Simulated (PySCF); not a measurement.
Spectrum to structure. Level of theory: TDDFT CAM-B3LYP/def2-SVPD, vertical, gas phase, core orbitals frozen in the response (PySCF 2.14.0, density-fitted response routines). Geometries: GFN2-xTB, one conformer each.

| state | λ (nm) | f |
| --- | --- | --- |
| S1 | 328.2 | 0.0016 |
| S2 | 195.1 | 0.199 |
| S3 | 194.9 | 0.107 |
| S4 | 183.5 | 0.015 |
| S5 | 172.3 | 0.0046 |
| S6 | 169.1 | 0.046 |
| S7 | 167.0 | 0.051 |
| S8 | 162.9 | 0.072 |

Task: Which candidate is it? All have the formula C5H10N2Si.
A. `[H]/N=C/[C@](C)(C#C)N[SiH3]`
B. `CCC/C(C#N)=N/[SiH3]`
C. `C(/C(CC#C[SiH3])=N\[H])N`
D. `CC#C[C@H]1CN[SiH2]N1`

Result: B. Its S1, at 3.78 eV, is the lowest among the candidates; the nearest of the others has S1 at 5.17 eV. S1 is HOMO→LUMO (96%). Löwdin shares by element: HOMO nitrogen 57% or more, carbon 16% or more, silicon 11% (atoms not listed hold the other 17%); LUMO nitrogen 44%, carbon 39% or more (atoms not listed hold the other 17%). At the same level the other candidates give, for their lowest levels:
- `CC#C[C@H]1CN[SiH2]N1`: 210 nm (f 0.004); 202 nm (f 0.011); 197 nm (f 0.011); 193 nm (f 0.008); 189 nm (f 0.001); T1 5.48 eV; HOMO -7.97, LUMO 1.18 eV
- `[H]/N=C(\CN)CC#C[SiH3]`: 230 nm (f 0.009); 207 nm (f 0.000); 199 nm (f 0.001); 197 nm (f 0.001); 192 nm (f 0.017); T1 4.61 eV; HOMO -8.72, LUMO 0.79 eV
- `[H]/N=C/[C@](C)(C#C)N[SiH3]`: 240 nm (f 0.006); 213 nm (f 0.007); 194 nm (f 0.001); 187 nm (f 0.010); 183 nm (f 0.016); T1 4.40 eV; HOMO -8.50, LUMO 0.47 eV

Conformer computed: `[CH3:1][CH2:2][CH2:3]/[C:4]([C:5]#[N:6])=[N:7]/[SiH3:8]`: C1–C2–C3–C4 -63°, C2–C3–C4–C5 -57°.
Triplets come from the Tamm–Dancoff approximation.

Run times: 4 timed runs behind this (TDDFT CAM-B3LYP/def2-SVPD; inputs of 18 atoms) took 77 s to 2.9 min of wall time each, on one thread of various Arm Neoverse and Intel Xeon processors. The hosts were shared, so the times are rough.
